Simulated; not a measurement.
Reactions of C2H5BClF, SMILES `BC(C)(F)Cl`.

Calculated with an electronic-structure code (gas phase, PBE0-D4/def2-TZVP geometries, no zero-point term in ΔE). CBS: MP2 limit from def2 TZ/QZ plus the TZ coupled-cluster correction, frozen cores. This one scheme is used for every species, atoms too. Functionals use def2-TZVPP. Open shells (•) are unrestricted, without spin–orbit coupling. Spin–orbit coupling would lower the free atoms: a little for B, C, Cl, F. Elements past krypton have def2 core potentials. Bonds to I are less sure, by a few kJ/mol each and by 10 to 20 or more in all where they break to atoms, as the def2 sets lack core-valence functions. One conformer a species, not always the lowest. Close contacts that the SMILES don't draw, and that count in the energies: Cl···B 2.08 Å in `BC(C)(F)Cl`; Cl···B 2.15 Å in `BC(F)Cl`.

```csv
reaction,CCSD/CBS(def2) (kJ/mol),B2PLYP (kJ/mol)
`BC(C)(F)Cl` → `BC(F)Cl` + `[CH2]` (triplet),449,452
`BC(C)(F)Cl` + `[CH3][Al]([CH3])[NH2]` → `B[NH][Al]([CH3])[CH3]` + `CC(F)Cl`,-126,-122
`BC(C)(F)Cl` → B• + 2 C• + Cl• + F• + 5 H•,3591,3628
`BC(C)(F)Cl` + `CB[SiH2]S` → `BS[SiH2]BC` + `CC(F)Cl`,-85,-81
`BC(C)(F)Cl` + `F[SiH2]N[SiH3]` → `BN([SiH3])[SiH2]F` + `CC(F)Cl`,-113,-106
`BC(C)(F)Cl` + HI → `CC(F)(Cl)I` + BH₃,74,84
`BC(C)(F)Cl` + `[NH2][AlH][OH]` → `B[O][AlH][NH2]` + `CC(F)Cl`,-139,-136
`BC(C)(F)Cl` + `O[SiH2]N[SiH](O)F` → `CN([SiH2]O)[SiH](O)F` + `BC(F)Cl`,71,72
`BC(C)(F)Cl` + H₂ → `BC(F)Cl` + CH₄,-46,-48
`BC(C)(F)Cl` + H–F → `CC(F)(F)Cl` + BH₃,59,57
```

(1) Give the CCSD(T)/CBS values in the same order. (Estimate.)

Largest T1 diagnostic: 0.014, for `BS[SiH2]BC`.

Answers

(1) Computed: 462, -120, 3652, -82, -108, 76, -130, 71, -41, 67 kJ/mol.

Wall times of runs on species here (2 to 15 atoms): PBE0-D4/def2-TZVPP single point (21 runs), 0.05 to 14 s each on 2 to 4 threads, plus one NVIDIA H100 GPU for 2 of the runs; PBE0-D4/def2-TZVP vibrational analysis (16 runs), 0.15 s to 2.7 min each on 2 to 4 threads, plus one NVIDIA H100 GPU for one of the runs. They ran on various AMD EPYC, Arm Neoverse and Intel Xeon processors (where recorded). Some hosts and some GPUs were shared, so the times are rough. The program was a development build.
